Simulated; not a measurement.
One change: `CC(Cl)Br` becomes `CC(Cl)BN`.

PBE0-D4/def2-TZVP geometries, multiplicity 1. Each molecule was computed in one conformer, which needn't be the lowest.

Scalar relativity is left out up to krypton. Spin–orbit coupling is left out; it splits and shifts lone-pair levels of the heavy atoms by tenths of an eV.

```json
{"property": "ideal-gas entropy at 298 K and 1 bar (rigid rotor, harmonic PBE0-D4/def2-TZVP) / J/(mol·K)", "`CC(Cl)Br`": "315"}
{"property": "HOMO energy (B3LYP/def2-TZVPP) / eV", "`CC(Cl)Br`": "-7.89"}
{"property": "LUMO energy (ωB97M-V/def2-TZVPP) / eV", "`CC(Cl)Br`": "1.56"}
{"property": "HOMO–LUMO gap (B3LYP/def2-TZVPP) / eV", "`CC(Cl)Br`": "7.07"}
{"property": "HOMO–LUMO gap (PBE0/def2-TZVPP) / eV", "`CC(Cl)Br`": "7.61"}
{"property": "HOMO energy (ωB97M-V/def2-TZVPP) / eV", "`CC(Cl)Br`": "-10.40"}
```

(1) Give the same properties after the change, and the shifts. (Best estimate.)

Results:

(1) The program gave:
```tsv
property	`CC(Cl)BN`	shift
ideal-gas entropy at 298 K and 1 bar (rigid rotor, harmonic PBE0-D4/def2-TZVP) / J/(mol·K)	336	21
HOMO energy (B3LYP/def2-TZVPP) / eV	-7.58	0.31
LUMO energy (ωB97M-V/def2-TZVPP) / eV	1.88	0.32
HOMO–LUMO gap (B3LYP/def2-TZVPP) / eV	7.32	0.25
HOMO–LUMO gap (PBE0/def2-TZVPP) / eV	7.79	0.18
HOMO energy (ωB97M-V/def2-TZVPP) / eV	-10.10	0.30
```

With PBE0 the HOMO rises by 0.35 eV and the LUMO rises by 0.52 eV, so the gap widens by about 0.17 eV. PBE moves the HOMO by 0.41 eV and ωB97M-V by 0.30 eV. The zero-point energy changes by 105.9 kJ/mol with +12 modes.

B3LYP here is the variant with VWN-RPA as its local correlation; programs differ in this.

Positive LUMOs are unbound, so they and the gaps depend on the basis.

Wall-clock times of runs on species here (8 to 12 atoms): PBE0-D4/def2-TZVPP single point (2 runs), 2.6 to 2.9 s each; B97M-V/def2-TZVPP single point (2 runs), 8 to 10 s each; wB97M-V/def2-TZVPP single point (2 runs), 9 to 12 s each; PBE0-D4/def2-TZVP relaxation (2 runs), 20 to 22 s each; PBE0-D4/def2-TZVP vibrational analysis (2 runs), 96 s to 2.8 min each. They ran on 4 threads of Arm Neoverse V1 (where recorded). Some hosts were shared, and the program was a development build.
